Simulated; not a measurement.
The numbers below are computed, except where a source is named.
Th II, configuration [Rn] 6d1 7s2. Level of theory: scalar-relativistic Kohn-Sham, PW91, spin-polarised, spherical densities, finite nucleus; open shells are filled with parallel spins first (spin-orbit coupling, left out, can overturn this in heavy ions); Fermi nuclear charge, rms radius 5.7848 fm (a radial shooting solver on a logarithmic mesh with Libxc functionals).

Radial electron density D(r) = 4 pi r^2 rho(r):

r (bohr),D(r) (e/bohr),spin D(r)
0.0008972,16.99,-0.00000508
0.001053,21.05,-0.00000630
0.001236,25.94,-0.00000779
0.001438,31.45,-0.00000949
0.001688,38.26,-0.0000116
0.001981,46.18,-0.0000142
0.002324,55.20,-0.0000174
0.002706,64.74,-0.0000210
0.003176,75.63,-0.0000258
0.003727,87.04,-0.0000319
0.004373,98.46,-0.0000399
0.005091,108.7,-0.0000503
0.005974,118.0,-0.0000657
0.007011,124.9,-0.0000882
0.008228,128.6,-0.000121
0.009578,128.8,-0.000166
0.01124,125.8,-0.000230
0.01319,120.7,-0.000315
0.01548,115.7,-0.000413
0.01802,113.7,-0.000497
0.02115,117.2,-0.000519
0.02482,127.9,-0.000368
0.02912,144.4,0.000137
0.0339,161.3,0.00118
0.03978,173.6,0.00313
0.04669,174.6,0.00617
0.05479,163.7,0.0102
0.06378,148.7,0.0144
0.07485,139.0,0.0179
0.08784,143.7,0.0187
0.1031,158.7,0.0153
0.12,168.2,0.00874
0.1408,158.7,0.00153
0.1653,131.4,-0.000208
0.1939,106.4,0.00785
0.2258,101.7,0.0223
0.2649,113.3,0.0342
0.3109,119.3,0.0308
0.3648,104.1,0.0126
0.4247,76.51,-0.000998
0.4984,51.72,0.0111
0.5849,40.25,0.0522
0.6864,36.36,0.0906
0.7991,31.58,0.0868
0.9377,23.62,0.0367
1.1,16.14,-0.0108
1.291,11.52,0.0122
1.503,9.092,0.123
1.764,7.014,0.292
2.07,4.905,0.427
2.43,3.146,0.465
2.828,2.063,0.410
3.319,1.394,0.296
3.895,0.9256,0.173
4.571,0.5314,0.0787
5.321,0.2535,0.0282
6.245,0.09138,0.00683
7.328,0.02517,0.000985
8.6,0.004521,0.00000722
10.01,0.0005728,-0.0000193

D(r) has 4 maxima, at r = 0.00898, 0.0438, 0.122, 0.304 bohr, and minima at 0.0179, 0.0773, 0.215 bohr, inside which lie 1.85, 10.88, 30.00 electrons.

The calculation behind this took 0.38 s of wall time on one thread (processor not recorded).
